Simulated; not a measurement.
Effect of the nuclear size on the radium ion Ra+, [Rn] 7s1. All-electron calculation, Dirac Kohn-Sham, BLYP, spin-unpolarised, spherical densities, finite nucleus; Fermi nuclear charge, rms radius 5.7211 fm. Program: a radial shooting solver on a logarithmic mesh with Libxc functionals. The rms radius is varied about that value; shifts are against it.

rms radius (fm)  total energy shift (eV)  density at nucleus (e/bohr^3)  1s1/2 shift (meV)  2s1/2 shift (meV)  6s1/2 shift (meV)  6p1/2 shift (meV)  7s1/2 shift (meV)  7p1/2 (empty) shift (meV)
4.7371                             -78.3                      4.885e+06             -30700              -4960              -11.7               1.03              -1.29                      0.338
5.4293                             -24.0                      4.556e+06              -9400              -1520              -3.58              0.314             -0.394                      0.103
5.7211                                 0                      4.436e+06              0.000              0.000              0.000              0.000              0.000                      0.000
6.1673                              37.9                      4.269e+06              14800               2390               5.65             -0.494              0.621                     -0.163
6.6193                              77.6                      4.117e+06              30400               4910               11.6              -1.01               1.27                     -0.334

Slopes of the eigenvalues against <r^2> in GHz/fm^2, as finite differences over the two radii next to the reference (eigenvalue slopes, not the field-shift constants of lines): 1s1/2 685000, 2s1/2 111000, 6s1/2 261, 6p1/2 -22.8, 7s1/2 28.7, 7p1/2 (empty) -7.53.

Cost: 5 timed runs behind this took 0.25 to 0.26 s of wall time each (median 0.26 s), on one thread of Arm Neoverse N1. The hosts were shared with other jobs, which can slow a run.
